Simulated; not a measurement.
`[CH3][AlH][SiH2]Cl` + H₂ → `[AlH2][SiH2]Cl` + CH₄  (hydrogenolysis of the Al–C bond)

Calculated with an electronic-structure code (gas phase, PBE0-D4/def2-TZVP geometries, no zero-point term in ΔE). CBS: MP2 limit from def2 TZ/QZ plus the TZ coupled-cluster correction, frozen cores. This one scheme is used for every species. DFT in def2-TZVPP. One conformer a species, not always the lowest.

CCSD(T)/CBS gives -19.9 kJ/mol.

Task: Another level gave -18.4 kJ/mol. Which?
A. r2SCANh-D4/def2-TZVPP
B. SCS-MP2/def2-TZVPP
C. HF/def2-TZVPP
D. CAM-B3LYP/def2-TZVPP

Result: A. r2SCANh-D4 -18.4, CAM-B3LYP -29.5, SCS-MP2/def2-TZVPP -24.1, HF/def2-TZVPP -46.3 kJ/mol.

Task: What do rigid-rotor, harmonic-oscillator terms from PBE0-D4/def2-TZVP frequencies (298.15 K, 1 bar) make of the CCSD(T)/CBS value? (Estimate.)

Result: Computed: ΔZPE = +14.8 kJ/mol, ΔH = -8.8 kJ/mol, ΔS = 3 J/(mol·K), ΔG = -9.7 kJ/mol. Modes under 50 cm⁻¹ make the entropy rough.

Largest T1 diagnostic among the species: 0.010.

From BLYP to BHLYP (50 % exact exchange), in def2-TZVPP and without D4, ΔE moves by −6.1 kJ/mol. Leaving LDA and LC-ωPBE aside and taking each functional with its dispersion term where it has one, the values, not all of them listed here, spread over 16.7 kJ/mol, from B97M-V to revPBE-D4. LDA lies +4.9 kJ/mol from PBE without D4. In def2-TZVPP, CCSD(T) changes the Hartree–Fock value by +23.9 kJ/mol (the triples alone add +4.3 kJ/mol) and MP2 changes it by +29.0 kJ/mol.

CCSD(T)/CBS has its own doubt, a few kJ/mol and more with outer-core shells, so smaller differences from it don't rank the levels.

Wall times of runs on species here (2 to 10 atoms): revPBE-D4/def2-TZVPP single point (4 runs), 0.1 to 5.5 s each; r2SCANh-D4/def2-TZVPP single point (4 runs), 0.2 to 15 s each; LC-wPBE/def2-TZVPP single point (2 runs), 2.3 to 8 s each; PBE0-D4/def2-TZVP vibrational analysis (4 runs), 0.15 s to 5.8 min each. They ran on 2 threads of AMD EPYC or Arm Neoverse V1 (where recorded). Some hosts were shared with other jobs. The program was a development build.
